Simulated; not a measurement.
A set of 12 reactions (isomerisation), with CCSD(T)/CBS values in kJ/mol:

```tsv
reaction	ΔE
`CC1(C=O)CO1` → `C=C(C)C(=O)O`	-148.7
`CC[Si]SC` → `CC1C[SiH2]S1`	-76.8
`[SiH3]N=C1CC1` → `CC([SiH3])=C=N`	-35.8
`C=C(F)N[SiH3]` → `CN(C)[Si]F`	-172.3
`C=C([SiH3])[SiH2]O` → `O/C([SiH3])=C/[SiH3]`	160.8
`BN=CC` → `B/C=N/C`	150.9
`C=C[SiH2]CN` → `CC(C)=N[SiH3]`	-73.9
`C/C=C(\O)[SiH3]` → `CC1(O)C[SiH2]1`	55.2
`[CH2][GeH2][Cl]`• → `[CH3][GeH][Cl]`•	-84.8
`CC[Si]SC` → `C=CS[SiH2]C`	-51.3
`CC1=NCO1` → `CC(O)C#N`	-77.0
`CC[Si]SC` → `C1CSC[SiH2]1`	-55.1
```

Isolated molecules relaxed with PBE0-D4/def2-TZVP; ΔE leaves out vibrations. CCSD(T)/CBS adds triple-zeta CCSD(T) − MP2 to the extrapolated MP2 energy (def2 sets, frozen cores). Double bonds are as drawn, so ΔE can hold a change between cis and trans. DFT in def2-TZVPP. B3LYP here is the variant with VWN-RPA as its local correlation; programs differ in this. No spin–orbit coupling; open shells (•) take unrestricted orbitals. For Ge outer-core shells are correlated without core-valence functions, which leaves a few kJ/mol of doubt a bond. Scalar relativity is left out up to krypton. Each species was taken in one conformer, which may not be the lowest.

(1) Give the mean, mean absolute and largest difference (level minus CCSD(T)/CBS, kJ/mol) for: PBE0-D4, B3LYP-D4, ωB97M-V, B2PLYP, PBE, r2SCAN, PBE0, HF/def2-TZVPP, SCS-MP2/def2-TZVPP, CCSD/def2-TZVPP, HF/def2-QZVPP, SCS-MP2/def2-QZVPP, HF/CBS(def2), MP2/CBS(def2). (Best estimate.)

The largest T1 diagnostic in the set is 0.015, for `BN=CC` (customary mark 0.02).

CCSD(T)/CBS is a level of theory with its own doubt, and the functionals carry their triple-zeta basis error, so these figures describe this set and don't rank the functionals.

Answers

(1) The calculation gave: 
| level | mean | mean absolute | largest |
| --- | --- | --- | --- |
| PBE0-D4 | 2.5 | 9.5 | 29.1 |
| B3LYP-D4 | 2.5 | 9.0 | 16.7 |
| ωB97M-V | 1.2 | 5.3 | 10.6 |
| B2PLYP | 0.3 | 5.4 | 7.9 |
| PBE | 4.2 | 13.0 | 31.0 |
| r2SCAN | 1.7 | 8.6 | 22.5 |
| PBE0 | 2.7 | 9.3 | 29.1 |
| HF/def2-TZVPP | 1.7 | 15.8 | 32.9 |
| SCS-MP2/def2-TZVPP | -2.6 | 5.7 | -11.0 |
| CCSD/def2-TZVPP | 0.7 | 2.7 | -6.0 |
| HF/def2-QZVPP | 1.6 | 15.8 | 32.0 |
| SCS-MP2/def2-QZVPP | -2.9 | 5.7 | -11.1 |
| HF/CBS(def2) | 1.6 | 15.8 | 32.0 |
| MP2/CBS(def2) | -4.1 | 6.6 | -15.0 |

Wall times of runs on species here (7 to 14 atoms): PBE0-D4/def2-TZVPP single point (22 runs), 1.2 to 5.5 s each; B3LYP-D4/def2-TZVPP single point (22 runs), 1.9 to 9 s each; wB97M-V/def2-TZVPP single point (22 runs), 3.9 to 19 s each; MP2/def2-QZVPP single point (22 runs), 9 to 72 s each; PBE0-D4/def2-TZVP vibrational analysis (16 runs), 59 s to 6.5 min each; CCSD(T)/def2-TZVPP single point (22 runs), 45 s to 6.9 min each. They ran on 2 to 4 threads of various AMD EPYC, Arm Neoverse and Intel Xeon processors (where recorded). Some hosts were shared with other jobs. The program was a development build.
